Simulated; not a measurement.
Species: Cm XIX. Configuration: [Xe] 4f14 5d10 (the NIST ground configuration).

Method: scalar-relativistic Kohn-Sham, LDA (Slater exchange, Perdew-Wang correlation), spin-unpolarised, spherical densities, finite nucleus; Fermi nuclear charge, rms radius 5.8153 fm; computed with a radial shooting solver on a logarithmic mesh with Libxc functionals.

Energy parts (eV):
part                       energy
total                  -845957.60
kinetic                1012384.87
electron-nucleus      -2129223.31
Hartree                 283963.50
exchange-correlation    -13082.65

Orbitals (lengths in bohr, moments of r in powers of bohr; r(max) is where P^2 peaks):
orbital  occ.  eigenvalue (eV)    r(max)      <r>      <r^2>
1s          2        -128968.7  0.007518  0.01281  0.0002320
2s          2        -24812.22   0.04522  0.05374   0.003445
2p          6        -20380.50   0.03910  0.05066   0.003150
3s          2        -6620.848    0.1283   0.1388    0.02207
3p          6        -5402.545    0.1321   0.1439    0.02405
3d         10        -4409.598    0.1082   0.1312    0.02009
4s          2        -1991.057    0.2848   0.2987     0.1007
4p          6        -1592.734    0.3064   0.3234     0.1187
4d         10        -1215.023    0.3088   0.3343     0.1284
4f         14        -824.1511    0.2651   0.3255     0.1233
5s          2        -715.9105    0.5811   0.6039     0.4068
5p          6        -585.4904    0.6442   0.6728     0.5063
5d         10        -452.3052    0.7115   0.7534     0.6385
6s          0        -347.5246     1.108    1.116      1.380
6p          0        -298.8554     1.236    1.239      1.702

The highest occupied level is 5d at -452.31 eV. The density falls to 0.001 e/bohr^3 at r = 1.81 bohr. For comparison, the ionisation energy in NIST's Atomic Spectra Database is 460 eV (theoretical). In exact Kohn-Sham theory the highest level is minus the ionisation energy, but local and semilocal functionals leave it too shallow, through self-interaction and a potential that decays too fast; potentials with the right tail come closer. Summed over all electrons, <r^2> = 14.58 bohr^2, which gives a Langevin (diamagnetic) susceptibility term of -11.5 x 10^-6 cm^3/mol.

Beside tabulated values, note that scalar-relativistic runs lack spin-orbit coupling.

Run time: the run behind this took 0.14 s on one thread of Arm Neoverse V2. The host was shared with other jobs.
